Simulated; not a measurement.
Reactions of `OB(F)[SiH2]S`.

Program: an electronic-structure code. Geometries: PBE0-D4/def2-TZVP. ΔE: electronic, gas phase. CBS: MP2 limit from def2 TZ/QZ plus the TZ coupled-cluster correction, frozen cores. This one scheme is used for every species. Functionals use def2-TZVPP. For Ge outer-core shells are correlated without core-valence functions, which leaves a few kJ/mol of doubt a bond. Scalar relativity is left out up to krypton. Each species was taken in one conformer, which may not be the lowest.

| reaction | PBE-D4 (kJ/mol) | CCSD(T)/CBS(def2) (kJ/mol) |
| --- | --- | --- |
| `OB(F)[SiH2]S` + `[NH2][GeH3]` → `OB(F)[NH][GeH3]` + `[SiH3]S` | -117 | -133 |
| `OB(F)[SiH2]S` → `OB(F)S[SiH3]` | -74 | -80 |
| `OB(F)[SiH2]S` + `OB(O)[SiH3]` → `OB(F)[SiH2][SiH3]` + `OB(O)S` | -42 | -38 |
| `OB(F)[SiH2]S` + `C=N` → `C=NB(O)F` + `[SiH3]S` | -70 | -76 |
| `OB(F)[SiH2]S` + `CCCCO` → `O[SiH2]B(O)F` + `CCCCS` | -49 | -62 |

Largest T1 diagnostic: 0.014, for `OB(F)[SiH2][SiH3]`.

Wall-clock times of runs on species here: PBE0-D4/def2-TZVP vibrational analysis (9 runs), 11 s to 4.7 min each. They ran on 2 to 4 threads of Arm Neoverse V1 or Arm Neoverse V2 (where recorded). Some shared hosts; development build.
